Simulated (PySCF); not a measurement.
Isomers of C5H11NOSi2, one GFN2-xTB conformer each. Single-point energies are computed at PBE0/pcSseg-1 (PySCF, gas phase, no added dispersion term), electronic only.

```
                     SMILES  GFN2-xTB relative energy (kcal/mol)
   C#C[Si@](N)([SiH3])CCC=O                                 75.7
C#C[Si@@H]1C[Si@@](C)(NC)O1                                 17.1
   C#C[SiH2]O[Si@@]1(C)CCN1                                  0.0
  CC#CCC(=O)[Si@H](N)[SiH3]                                 60.3
```

Conformers: `[CH:1]#[C:2][Si@:3]([NH2:4])([SiH3:5])[CH2:6][CH2:7][CH:8]=[O:9]` with C2–Si3–N4–H 153° and -68°, C2–Si3–C6–C7 -68°, Si3–C6–C7–C8 -79°, C6–C7–C8–O9 0°; `[CH:1]#[C:2][Si@@H:3]1[CH2:4][Si@@:5]([CH3:6])([NH:7][CH3:8])[O:9]1` with C4–Si5–N7–C8 -91°; `[CH:1]#[C:2][SiH2:3][O:4][Si@@:5]1([CH3:6])[CH2:7][CH2:8][NH:9]1` with C2–Si3–O4–Si5 -7°, Si3–O4–Si5–C6 -179°; `[CH3:1][C:2]#[C:3][CH2:4][C:5](=[O:6])[Si@H:7]([NH2:8])[SiH3:9]` with C3–C4–C5–O6 145°, C4–C5–Si7–N8 -152°, C5–Si7–N8–H -162° and -19°.

**Question.** What does PBE0/pcSseg-1 give for the same structures?

**Answer.** 
```json
{"SMILES": "C#C[Si@@H]1C[Si@@](C)(NC)O1", "PBE0/pcSseg-1 E (Eh)": "-905.48592", "PBE0/pcSseg-1 (kcal/mol)": "0.0", "GFN2-xTB (kcal/mol)": "17.1", "point group": "C1"}
{"SMILES": "C#C[SiH2]O[Si@@]1(C)CCN1", "PBE0/pcSseg-1 E (Eh)": "-905.47154", "PBE0/pcSseg-1 (kcal/mol)": "9.0", "GFN2-xTB (kcal/mol)": "0.0", "point group": "C1"}
{"SMILES": "C#C[Si@](N)([SiH3])CCC=O", "PBE0/pcSseg-1 E (Eh)": "-905.38972", "PBE0/pcSseg-1 (kcal/mol)": "60.4", "GFN2-xTB (kcal/mol)": "75.7", "point group": "C1"}
{"SMILES": "CC#CCC(=O)[Si@H](N)[SiH3]", "PBE0/pcSseg-1 E (Eh)": "-905.37369", "PBE0/pcSseg-1 (kcal/mol)": "70.4", "GFN2-xTB (kcal/mol)": "60.3", "point group": "C1"}
```

GFN2-xTB puts C#C[SiH2]O[Si@@]1(C)CCN1 lowest instead; measured from each level's own lowest isomer, the values differ by up to 17.1 kcal/mol (C#C[Si@@H]1C[Si@@](C)(NC)O1: 17.1 against 0.0). As drawn, the lowest has a four-membered ring and an Si–O bond, which the highest lacks; the highest has a C=O bond and an Si–Si bond, which the lowest lacks.

**Question.** Which frontier levels, dipoles and rotational constants go with these structures?

**Answer.** 
```json
{"SMILES": "C#C[Si@@H]1C[Si@@](C)(NC)O1", "HOMO (eV, PBE0/pcSseg-1)": "-6.71", "LUMO (eV)": "-0.36", "dipole (D)": "2.07", "A, B, C (MHz)": "2710, 674.2, 616.7"}
{"SMILES": "C#C[SiH2]O[Si@@]1(C)CCN1", "HOMO (eV, PBE0/pcSseg-1)": "-6.49", "LUMO (eV)": "-0.34", "dipole (D)": "0.87", "A, B, C (MHz)": "1632, 906.1, 655.2"}
{"SMILES": "C#C[Si@](N)([SiH3])CCC=O", "HOMO (eV, PBE0/pcSseg-1)": "-7.09", "LUMO (eV)": "-0.71", "dipole (D)": "1.92", "A, B, C (MHz)": "1430, 785.2, 629.4"}
{"SMILES": "CC#CCC(=O)[Si@H](N)[SiH3]", "HOMO (eV, PBE0/pcSseg-1)": "-6.77", "LUMO (eV)": "-1.26", "dipole (D)": "2.14", "A, B, C (MHz)": "1370, 848.9, 600.1"}
```

Time and hardware: 4 timed runs behind this (PBE0/pcSseg-1 NMR shielding; inputs of 20 atoms) took 87 to 98 s of wall time each, on one thread of Arm Neoverse N1. The hosts were shared with other jobs.
